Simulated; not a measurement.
Results of a calculation; reference values are marked as such.
Rf, configuration [Rn] 5f13.5 6d2.5 7s2 (fractional occupations, a model configuration). Level of theory: non-relativistic Kohn-Sham, BLYP, spin-unpolarised, spherical densities, point nucleus; relativity is left out, which matters for an element this heavy (a radial shooting solver on a logarithmic mesh with Libxc functionals).

Normalised radial functions P(r) = r R(r), r in bohr:

| r | 5p | 5d | 6s |
|---|---|---|---|
| 0.001286 | 0.0046 | 0.0000 | 0.0466 |
| 0.002078 | 0.0115 | 0.0002 | 0.0691 |
| 0.003386 | 0.0284 | 0.0007 | 0.0970 |
| 0.005515 | 0.0674 | 0.0028 | 0.1217 |
| 0.008985 | 0.1482 | 0.0108 | 0.1213 |
| 0.01452 | 0.2839 | 0.0375 | 0.0602 |
| 0.02365 | 0.4353 | 0.1185 | -0.0816 |
| 0.03853 | 0.3916 | 0.3058 | -0.2022 |
| 0.06277 | -0.1227 | 0.5525 | -0.0514 |
| 0.1014 | -0.6380 | 0.4514 | 0.2693 |
| 0.1653 | 0.1251 | -0.3985 | -0.0114 |
| 0.2692 | 0.8579 | -0.7250 | -0.3629 |
| 0.4386 | -0.8268 | 0.7360 | 0.4400 |
| 0.7088 | -1.3909 | 1.3705 | 0.0775 |
| 1.155 | -0.3521 | 0.4949 | -0.9978 |
| 1.881 | -0.0163 | 0.0452 | -0.6263 |
| 3.064 | -0.0001 | 0.0007 | -0.0986 |
| 4.952 | 0.0000 | 0.0000 | -0.0033 |
| 8.067 | 0.0000 | 0.0000 | 0.0000 |
| 13.14 | 0.0000 | 0.0000 | 0.0000 |

5p: eigenvalue -296.53 eV, 3 radial nodes at r = 0.0576, 0.158, 0.361 bohr, <r> = 0.642 bohr, 90 % of the charge inside 0.909 bohr. 5d: eigenvalue -177.39 eV, 2 radial nodes at r = 0.136, 0.357 bohr, <r> = 0.692 bohr, 90 % of the charge inside 1.000 bohr. 6s: eigenvalue -50.056 eV, 5 radial nodes at r = 0.0184, 0.0675, 0.164, 0.347, 0.729 bohr, <r> = 1.39 bohr, 90 % of the charge inside 1.98 bohr.

The calculation behind this took 0.14 s of wall time on one thread (processor not recorded).
